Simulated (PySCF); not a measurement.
A series of related compounds

GIAO PBE0/pcSseg-1 with x2c-TZVPall-2c (s decontracted) on the heavy atoms, X2C, PBE0-D3(BJ)/def2-SVP geometries, gas phase, PySCF. M is the heaviest atom of each compound, L the lightest kind of atom bonded to it; the spin change is spin–orbit less spin-free X2C; one conformer each, equivalent atoms averaged; a dash stands where the basis or a missing run makes a value unusable.

Known, with spin–orbit coupling:
```json
{"compound": "Au(SPMe3)Br", "M": "Au", "σ(M), ppm": "11974", "L": "S", "σ(L), ppm": "676.8", "spin change at L, ppm": "+22.2", "size of Vzz(M), au": "4.87", "ρ(M) less the first compound's, bohr⁻³": "–"}
{"compound": "Au(SPMe3)(CN)", "M": "Au", "σ(M), ppm": "11619", "L": "C", "σ(L), ppm": "46.5", "spin change at L, ppm": "-6.3", "size of Vzz(M), au": "7.19", "ρ(M) less the first compound's, bohr⁻³": "+19.8"}
```

Problem. Order these by σ(Au) at this level, least shielded first.
A. Au(SPMe3)(CF3)
B. Au(SPMe3)Me
C. Au(SPMe3)Cl
D. Au(SPMe3)(SiH3)

Solution. B (11011 ppm), D (11224 ppm), C (11709 ppm), A (11846 ppm).

All values:
```json
{"compound": "Au(SPMe3)(CF3)", "M": "Au", "σ(M), ppm": "11846", "L": "C", "σ(L), ppm": "35.5", "spin change at L, ppm": "-3.8", "size of Vzz(M), au": "6.64", "ρ(M) less the first compound's, bohr⁻³": "+34.8"}
{"compound": "Au(SPMe3)Cl", "M": "Au", "σ(M), ppm": "11709", "L": "S", "σ(L), ppm": "686.3", "spin change at L, ppm": "+24.3", "size of Vzz(M), au": "4.99", "ρ(M) less the first compound's, bohr⁻³": "+0.4"}
{"compound": "Au(SPMe3)(SiH3)", "M": "Au", "σ(M), ppm": "11224", "L": "Si", "σ(L), ppm": "476.3", "spin change at L, ppm": "+13.9", "size of Vzz(M), au": "5.53", "ρ(M) less the first compound's, bohr⁻³": "+33.1"}
{"compound": "Au(SPMe3)Me", "M": "Au", "σ(M), ppm": "11011", "L": "C", "σ(L), ppm": "192.5", "spin change at L, ppm": "+2.8", "size of Vzz(M), au": "5.95", "ρ(M) less the first compound's, bohr⁻³": "+33.2"}
```

Cost: 12 timed runs behind this (inputs of 16 to 19 atoms) took 3.7 to 28 min of wall time each (median 11 min), on one thread of Arm Neoverse V1 or Arm Neoverse V2. The hosts were shared with other jobs.
